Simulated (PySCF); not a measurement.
# Input and output

[Pb(CCH)3]+ (singlet). PySCF 2.14.0, RKS PBE0, Pb def2-SVP with ECP60, C def2-SVP, H def2-SVP; non-relativistic Hamiltonian with scalar-relativistic core potentials where named; density fitting; no spin-orbit coupling. Purpose: singlet excitations, Tamm-Dancoff PBE0.

```python
mol = gto.M(atom='''
Pb     0.72305     0.00000     0.00000
C     -0.31590     0.00000     1.81908
C     -0.90017     0.00000     2.89460
H     -1.41900     0.00000     3.84405
C     -0.31590    -0.00000    -1.81908
C     -0.90017    -0.00000    -2.89460
H     -1.41900    -0.00000    -3.84405
C      2.81830    -0.00000     0.00000
C      4.04245    -0.00000     0.00000
H      5.12434    -0.00000    -0.00000''',
    basis={'Pb': 'def2-SVP', 'C': 'def2-SVP', 'H': 'def2-SVP'},
    ecp={'Pb': 'def2-SVP'},
    charge=1, spin=0)
mf = dft.RKS(mol, xc='PBE0')
mf.grids.atom_grid = (50, 194)
mf = mf.density_fit()  # fitting sets: Pb def2-universal-JKFIT, C def2-universal-JKFIT, H def2-universal-JKFIT
mf.conv_tol = 1e-08; mf.max_cycle = 55
mf.kernel(dm0)  # dm0: converged density of the relaxed state
td = mf.TDA(); td.nstates = 8; td.kernel()
```

Run from Python with OMP_NUM_THREADS=2; the lines above give its settings. Where DIIS fails, smearing, a level shift and second-order steps follow.
It took 50 s on 2 threads of Arm Neoverse V1, with other jobs on the host, from an already converged density.

Problem. Where do the frontier levels lie, over both spins?

Solution. HOMO -13.07 eV, LUMO -8.11 eV. 

Problem. What does the SCF print?

Solution. 
```
init E= -422.271729218066
cycle= 1 E= -422.274821885711  delta_E= -0.00309  |g|= 0.0208  |ddm|= 0.402
cycle= 2 E= -422.27465277433  delta_E= 0.000169  |g|= 0.0333  |ddm|= 0.0743
cycle= 3 E= -422.274916667141  delta_E= -0.000264  |g|= 0.01  |ddm|= 0.0329
cycle= 4 E= -422.274942126406  delta_E= -2.55e-05  |g|= 0.00271  |ddm|= 0.011
cycle= 5 E= -422.274944510342  delta_E= -2.38e-06  |g|= 0.000311  |ddm|= 0.0039
cycle= 6 E= -422.274944539181  delta_E= -2.88e-08  |g|= 3.17e-05  |ddm|= 0.00048
cycle= 7 E= -422.274944539226  delta_E= -4.51e-11  |g|= 3.36e-05  |ddm|= 5.86e-05
Extra cycle  E= -422.274944537886  delta_E= 1.34e-09  |g|= 7.92e-05  |ddm|= 8.97e-05
converged SCF energy = -422.274944537886
```

Problem. What are the Mulliken charges and spins?

Solution. 
```tsv
atom	charge (e)	spin (e)
Pb1	0.998	0.000
C2	-0.048	0.000
C3	-0.073	0.000
H4	0.123	0.000
C5	-0.048	0.000
C6	-0.073	0.000
H7	0.123	0.000
C8	-0.049	0.000
C9	-0.074	0.000
H10	0.122	0.000
```

Problem. Which singlet excitations follow (Tamm-Dancoff, 8 states)?

Solution. 
```tsv
state	eV	oscillator strength
1	3.67	0.0000
2	3.72	0.0000
3	3.73	0.0000
4	4.27	0.1451
5	4.28	0.1510
6	4.88	0.0001
7	4.89	0.0003
8	4.91	0.0000
```
Functionals without range separation put charge-transfer states too low; the basis has no diffuse functions.

The geometry was relaxed with TPSS (Pb def2-SVP with ECP60, C def2-SVP, H def2-SVP).
